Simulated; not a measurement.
Reactions of C₂H₆F₂SSi₂, SMILES `C=C[SiH2]S[SiH](F)F`.

Program: an electronic-structure code. Geometries: PBE0-D4/def2-TZVP. ΔE: electronic, gas phase. CBS: MP2 limit from def2 TZ/QZ plus the TZ coupled-cluster correction, frozen cores. This one scheme is used for every species. Functionals use def2-TZVPP. Elements past krypton have def2 core potentials. For Ge, Se, Sn outer-core shells are correlated without core-valence functions, which leaves a few kJ/mol of doubt a bond. Scalar relativity is left out up to krypton. Each species was taken in one conformer, which may not be the lowest.

| reaction | CCSD(T)/CBS(def2) (kJ/mol) |
| --- | --- |
| `C=C[SiH2]S[SiH](F)F` + `O[SiH2]F` → `C=C[SiH2]O[SiH2]F` + `F[SiH](F)S` | -38 |
| `C=C[SiH2]S[SiH](F)F` + `[OH][GeH3]` → `F[SiH](F)[O][GeH3]` + `C=C[SiH2]S` | -73 |
| `C=C[SiH2]S[SiH](F)F` + H₂Se → `F[SiH](F)[SeH]` + `C=C[SiH2]S` | 11 |
| `C=C[SiH2]S[SiH](F)F` + `[AlH2][SH]` → `C=C[SiH2][S][AlH2]` + `F[SiH](F)S` | 4 |
| `C=C[SiH2]S[SiH](F)F` + HCl → `F[SiH](F)S[SiH2]Cl` + `C=C` | -86 |
| `C=C[SiH2]S[SiH](F)F` + `N[SiH](Cl)Cl` → `F[SiH](F)N[SiH](Cl)Cl` + `C=C[SiH2]S` | -9 |
| `C=C[SiH2]S[SiH](F)F` + `[SiH3][SnH3]` → `C=C[SiH2][SnH3]` + `F[SiH](F)S[SiH3]` | ? |
| `C=C[SiH2]S[SiH](F)F` + `O[SiH2]S` → `F[SiH](F)O[SiH2]S` + `C=C[SiH2]S` | -65 |
| `C=C[SiH2]S[SiH](F)F` → `F[Si]F` + `C=C[SiH2]S` | ? |
| `C=C[SiH2]S[SiH](F)F` + `N[SiH](O)O` → `O[SiH](O)N[SiH](F)F` + `C=C[SiH2]S` | ? |

(1) Fill in the missing values. (Estimate.)

Largest T1 diagnostic: 0.015, for `F[Si]F`.

## Answers

(1) The program gave: `C=C[SiH2]S[SiH](F)F` + `[SiH3][SnH3]` → `C=C[SiH2][SnH3]` + `F[SiH](F)S[SiH3]`: +9.9 kJ/mol; `C=C[SiH2]S[SiH](F)F` → `F[Si]F` + `C=C[SiH2]S`: +216.0 kJ/mol; `C=C[SiH2]S[SiH](F)F` + `N[SiH](O)O` → `O[SiH](O)N[SiH](F)F` + `C=C[SiH2]S`: -14.1 kJ/mol.

Wall times of runs on species here (2 to 13 atoms): PBE0-D4/def2-TZVPP single point (24 runs), 0.2 to 6 s each on 2 to 4 threads, plus one NVIDIA H100 GPU for 4 of the runs; PBE0-D4/def2-TZVP vibrational analysis (17 runs), 1.5 s to 3.6 min each on 2 to 4 threads, plus one NVIDIA H100 GPU for one of the runs. They ran on various AMD EPYC, Arm Neoverse and Intel Xeon processors (where recorded). Some hosts and some GPUs were shared, so the times are rough. The program was a development build.
